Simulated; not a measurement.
Energy profile

The step: Si₂H₆ ([SiH3][SiH3]) + CH₄O ([CH3][OH]) → CH₈OSi₂ ([CH3][O][SiH2][SiH3]) + H₂; bonds formed: Si1–O7, H2–H6; bonds broken: Si1–H2, H6–O7 (atoms numbered as in the saddle structure below).

```xyz
14
angstrom
Si -0.3666 -0.8580 0.5765
H 1.1187 -0.2512 1.4017
H -1.2502 -1.3117 -0.5633
H -0.4355 -1.9956 1.5287
Si -1.3181 1.1355 1.3287
H 1.5148 -0.3899 0.3079
O 1.0616 -0.8427 -0.5960
C 1.0472 -0.1927 -1.8681
H -0.6920 2.2521 0.5601
H -2.7920 1.2242 1.1243
H -1.0098 1.3443 2.7687
H 0.1626 -0.5254 -2.4102
H 1.9440 -0.4812 -2.4146
H 1.0154 0.8923 -1.7442
```

Electronic energies by CCSD(T) at an estimated basis limit (MP2 extrapolated from triple and quadruple zeta, plus CCSD(T) − MP2 in triple zeta), on PBE0-D4/def2-TZVP structures; CH10OSi2, closed shell; no counterpoise correction. Basis: def2-TZVPP and def2-QZVPP; cores frozen in the correlated methods. Extrapolation: Hartree–Fock as exp(−7.88 √X), correlation as X^−2.97.

Give the profile in kcal/mol, counted from the separated reactants. (To be estimated.)

Computed:
```
                                                                                                                                                  point  kcal/mol
separated: Si2H6 (linked as [SiH3][SiH3]; Si1, H2, H3, H4, Si5, H9, H10, H11; singlet) + CH4O (linked as [CH3][OH]; H6, O7, C8, H12, H13, H14; singlet)      0.00
                                                                                                                                        start structure     -2.81
                                                                                                                                                 saddle     35.05
                                                                                                                                          end structure    -15.07
             separated: CH8OSi2 (linked as [CH3][O][SiH2][SiH3]; Si1, H3, H4, Si5, O7, C8, H9, H10, H11, H12, H13, H14; singlet) + H2 (H2, H6; singlet)    -14.23
```

No T1 diagnostic of these runs exceeds 0.014.

For scale, one of the runs: CCSD(T)/def2-TZVPP, 286 basis functions, launched by `dft run in.yaml --threads 8 --pin off --events-out ev --progress --plain --max-ram 19148MiB`. Time: 120 s of wall clock on 8 CPU threads of an Arm Neoverse V1; the host was shared. Peak host memory: 8.3 GiB.
